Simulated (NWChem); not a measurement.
|  | SMILES | formula | geometry optimised at |
|---|---|---|---|
| A | [SiH]1(N)OCO1 | CH5NO2Si | PBE-D3(BJ)/def2-SVP |
| B | [NH]=[Ta]([F])([F])[F] | TaNHF3 | PBE-D3(BJ)/def2-SVP |
| C | F[Si@@H](N)C | CH6FNSi | PBE0/def2-SVP |
| D | [I][Pb][OH] | PbHOI, singlet | PBE0/def2-SVP |

Task: Rank by dipole moment, lowest first, as NWChem gives it at HCTH/407/def2-SVP; def2 core potentials past Kr. Flexible species stand in one conformer each, which need not be the lowest.

Result: B (0.84 D), C (1.86 D), A (2.15 D), D (4.75 D)
